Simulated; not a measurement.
Neutral hassium, 108 electrons, occupied as [Rn] 5f14 6d6 7s2. Method: scalar-relativistic Kohn-Sham, PBE, spin-unpolarised, spherical densities, finite nucleus; Fermi nuclear charge, rms radius 5.97 fm (estimated from 0.836 A^(1/3) + 0.57 fm); hard spherical wall at 15 bohr; computed with a radial shooting solver on a logarithmic mesh with Libxc functionals.

Normalised radial functions P(r) = r R(r), r in bohr:

| r | 6s | 6p | 7s |
|---|---|---|---|
| 0.002038 | 0.1679 | 0.0143 | 0.0551 |
| 0.002851 | 0.1793 | 0.0235 | 0.0589 |
| 0.003958 | 0.1779 | 0.0378 | 0.0584 |
| 0.005495 | 0.1556 | 0.0594 | 0.0511 |
| 0.007628 | 0.1031 | 0.0907 | 0.0338 |
| 0.01059 | 0.0147 | 0.1318 | 0.0048 |
| 0.01482 | -0.1056 | 0.1785 | -0.0347 |
| 0.02057 | -0.2176 | 0.2113 | -0.0714 |
| 0.02855 | -0.2555 | 0.1982 | -0.0838 |
| 0.03964 | -0.1419 | 0.0993 | -0.0464 |
| 0.05503 | 0.1222 | -0.0891 | 0.0404 |
| 0.077 | 0.3497 | -0.2695 | 0.1148 |
| 0.1069 | 0.2119 | -0.2253 | 0.0687 |
| 0.1484 | -0.2763 | 0.1156 | -0.0919 |
| 0.206 | -0.4655 | 0.3965 | -0.1507 |
| 0.2882 | 0.1554 | 0.0972 | 0.0575 |
| 0.4001 | 0.6931 | -0.4873 | 0.2223 |
| 0.5555 | 0.0731 | -0.3980 | -0.0101 |
| 0.7711 | -0.9791 | 0.4430 | -0.3225 |
| 1.07 | -1.1525 | 1.0324 | -0.1783 |
| 1.498 | -0.5955 | 0.8646 | 0.3292 |
| 2.079 | -0.1580 | 0.4004 | 0.6667 |
| 2.887 | -0.0199 | 0.1059 | 0.6294 |
| 4.007 | -0.0010 | 0.0145 | 0.3727 |
| 5.563 | 0.0000 | 0.0008 | 0.1419 |
| 7.784 | 0.0000 | 0.0000 | 0.0303 |
| 10.81 | 0.0000 | 0.0000 | 0.0033 |
| 15 | 0.0000 | 0.0000 | 0.0000 |

6s: eigenvalue -104.64 eV, 5 radial nodes at r = 0.0111, 0.0479, 0.125, 0.271, 0.567 bohr, <r> = 1.03 bohr, 90 % of the charge inside 1.45 bohr. 6p: eigenvalue -47.169 eV, 4 radial nodes at r = 0.0478, 0.135, 0.304, 0.658 bohr, <r> = 1.29 bohr, 90 % of the charge inside 1.86 bohr. 7s: eigenvalue -7.692 eV, 6 radial nodes at r = 0.0111, 0.0479, 0.124, 0.269, 0.551, 1.22 bohr, <r> = 2.78 bohr, 90 % of the charge inside 4.10 bohr.

Timing: the run behind this took 0.21 s of wall time on one thread (processor not recorded).
